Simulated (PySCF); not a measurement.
C2H2ClF, SMILES C=C(F)Cl. Heavy atoms are numbered as in [CH2:1]=[C:2]([F:3])[Cl:4]. Hydrogens are named by the atom that carries them.

Geometry optimised at TPSSh-D3(BJ)/def2-SVP.

Computed with PBE/def2-TZVPD (PySCF).

ESP charges are fitted to the potential on shells at 1.4 to 2.0 van der Waals radii. Atomic charges (e), for the heavy atoms and one of the two inequivalent hydrogens:

```json
[
 {"atom": "C1 (CH2)", "IAO": "-0.40", "meta-Löwdin": "-0.34", "ESP fit": "-0.54"},
 {"atom": "C2", "IAO": "0.25", "meta-Löwdin": "0.26", "ESP fit": "0.24"},
 {"atom": "F3", "IAO": "-0.23", "meta-Löwdin": "-0.21", "ESP fit": "-0.11"},
 {"atom": "Cl4", "IAO": "0.01", "meta-Löwdin": "-0.01", "ESP fit": "-0.05"},
 {"atom": "H on C1 (cis to Cl)", "IAO": "0.18", "meta-Löwdin": "0.15", "ESP fit": "0.21"}
]
```
